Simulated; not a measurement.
A nucleus of charge 96.5 with 95 electrons, configuration [Rn] 5f9.

All-electron calculation, scalar-relativistic Kohn-Sham, r2SCAN, spin-polarised, spherical densities, finite nucleus; open shells are filled with parallel spins first (spin-orbit coupling, left out, can overturn this in heavy ions); meta-GGA in the generalised Kohn-Sham scheme; Fermi nuclear charge, rms radius 5.82 fm (estimated from 0.836 A^(1/3) + 0.57 fm). Program: a radial shooting solver on a logarithmic mesh with Libxc functionals.

Energy parts (hartree):
part                       energy
total                 -31625.1918
kinetic                37940.0681
electron-nucleus      -80721.1448
Hartree                11671.1573
exchange-correlation    -515.2724

Orbitals (lengths in bohr, moments of r in powers of bohr; r(90%) holds 90 % of the orbital's charge):
orbital,occ.,eigenvalue (hartree),<r>,<1/r>,<r^2>,r(90%)
1s up,1,-4796.464,0.01270,133.9,0.0002282,0.0236
1s down,1,-4796.465,0.01270,133.9,0.0002282,0.0236
2s up,1,-915.2128,0.05326,31.63,0.003385,0.0834
2s down,1,-915.2130,0.05326,31.63,0.003385,0.0834
2p up,3,-747.2477,0.05032,25.69,0.003109,0.0824
2p down,3,-747.2477,0.05032,25.69,0.003109,0.0824
3s up,1,-235.3595,0.1375,11.62,0.02167,0.202
3s down,1,-235.3293,0.1375,11.62,0.02167,0.202
3p up,3,-189.1098,0.1428,9.959,0.02371,0.214
3p down,3,-189.0780,0.1428,9.960,0.02370,0.214
3d up,5,-151.7249,0.1304,9.175,0.01985,0.202
3d down,5,-151.7007,0.1303,9.176,0.01985,0.202
4s up,1,-62.10372,0.2962,5.079,0.09895,0.423
4s down,1,-62.08989,0.2963,5.077,0.09899,0.423
4p up,3,-46.97506,0.3208,4.419,0.1168,0.463
4p down,3,-46.96658,0.3209,4.417,0.1169,0.463
4d up,5,-32.67555,0.3322,3.987,0.1269,0.490
4d down,5,-32.66477,0.3322,3.986,0.1269,0.490
4f up,7,-17.92547,0.3246,3.644,0.1227,0.500
4f down,7,-17.90109,0.3245,3.643,0.1226,0.499
5s up,1,-14.29849,0.6103,2.310,0.4161,0.860
5s down,1,-14.21488,0.6085,2.319,0.4137,0.857
5p up,3,-9.55473,0.6886,1.981,0.5319,0.978
5p down,3,-9.43716,0.6863,1.990,0.5285,0.975
5d up,5,-4.76588,0.8003,1.658,0.7274,1.16
5d down,5,-4.62216,0.7981,1.666,0.7243,1.16
5f up,7,-0.44550,1.260,1.075,1.990,2.06
5f down,2,-0.31382,1.344,1.036,2.357,2.27
6s up,1,-2.33690,1.350,0.9813,2.038,1.92
6s down,1,-2.21927,1.368,0.9652,2.097,1.96
6p up,3,-1.22233,1.692,0.7625,3.227,2.45
6p down,3,-1.14550,1.727,0.7440,3.366,2.51

The highest occupied level is 5f down at -8.539 eV. Spin moment in Bohr magnetons: 5.

Cost: the run behind this took 0.45 s (wall time) on one thread (processor not recorded).
